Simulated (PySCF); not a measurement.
C7H7, charge +1, singlet, geometry from GFN2-xTB (a state made from the parent by changing its charge). Base run: B3LYP/STO-3G run with PySCF.

Geometry (Å):
```xyz
14

C      2.2934     0.4939     0.3217
C      0.8575     0.1881     0.1130
C      0.4967    -1.1872    -0.0572
C     -0.8031    -1.2993    -0.2177
C     -1.8936    -0.5559    -0.2755
C     -1.4819     0.7892    -0.0990
C     -0.1602     1.1324     0.0857
H      2.6196     0.1445     1.3019
H      2.9175     0.0067    -0.4254
H      2.4593     1.5672     0.2679
H      1.2472    -1.9578    -0.0388
H     -2.9203    -0.8348    -0.4240
H     -2.2679     1.5311    -0.1203
H      0.0904     2.1764     0.2132
```
Charge +1, spin multiplicity 1.
All else is at PySCF's defaults.

Variants of this job, named by their change:

```tsv
change	E (Eh)	HOMO (eV)	HOMO-LUMO gap (eV)	core-seconds (rough)	outcome
base	-267.30063	-11.98	3.08	5	converged
functional = hf	-265.57278	-14.08	10.45	1	converged
functional = b3lyp; dispersion = d3bj	-267.32366	-11.98	3.08	8	converged
functional = tpssh	-267.39647	-11.66	2.42	10	converged
functional = bp86	-267.31070	-11.22	1.43	8	converged
functional = hse06	-267.04070	-11.79	2.72	20	converged
functional = camb3lyp	-267.12403	-13.38	5.96	20	converged
functional = wb97x_v	-	-	-	-	cut at the time limit
functional = blyp; dispersion = d3bjm	-267.18780	-10.97	1.42	6	converged
functional = b3lyp5	(withheld)	(withheld)	3.08	6	converged
functional = pbe; dispersion = d3zero	(withheld)	(withheld)	1.41	7	converged
functional = pw6b95	(withheld)	(withheld)	(withheld)	8	converged
functional = pw91,pw91	-267.19352	-11.20	1.41	8	converged
```

Fill in the missing entries.


- functional = b3lyp5, E (Eh): -267.12388
- functional = b3lyp5, HOMO (eV): -11.88
- functional = pbe; dispersion = d3zero, E (Eh): -266.96878
- functional = pbe; dispersion = d3zero, HOMO (eV): -11.14
- functional = pw6b95, E (Eh): -267.67923
- functional = pw6b95, HOMO (eV): -12.34
- functional = pw6b95, HOMO-LUMO gap (eV): 3.63

Total energies compare only within one method and basis.
